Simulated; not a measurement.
Consider the formal exchange of groups at the Si–Si bond: `[SiH3][SiH2]N[SiH2]Cl` + `C#CC=C` → `C#C/C=C\[SiH3]` + `[SiH3]N[SiH2]Cl`.

Calculated with an electronic-structure code (gas phase, PBE0-D4/def2-TZVP geometries, no zero-point term in ΔE). CCSD(T)/CBS adds triple-zeta CCSD(T) − MP2 to the extrapolated MP2 energy (def2 sets, frozen cores). Functionals use def2-TZVPP. Each species was taken in one conformer, which may not be the lowest.

```
  level  ΔE (kJ/mol)
ωB97M-V         -3.1
 r2SCAN          2.6
```

Problem. What does CCSD(T)/CBS give? (Estimate.)

Solution. The calculation gave: -0.6 kJ/mol. The listed levels differ from it by -2.5, 3.2 kJ/mol.

Largest T1 diagnostic among the species: 0.012.

The D4 term adds +3.0 kJ/mol with B3LYP and +1.9 kJ/mol with PBE0; it sums over pairs of atoms, weighted by their polarisabilities, and B3LYP, whose exchange is more repulsive, gets the larger term.

B3LYP here is the variant with VWN-RPA as its local correlation; programs differ in this.

CCSD(T)/CBS has its own doubt, a few kJ/mol and more with outer-core shells, so smaller differences from it don't rank the levels.

Wall-clock times of runs on species here (8 to 13 atoms): PBE0-D4/def2-TZVPP single point (4 runs), 0.9 to 8 s each; PBE0-D4/def2-TZVP vibrational analysis (3 runs), 33 s to 6.3 min each. They ran on 2 to 4 threads of Arm Neoverse V1 or Arm Neoverse V2 (where recorded). Some hosts were shared, and the program was a development build.
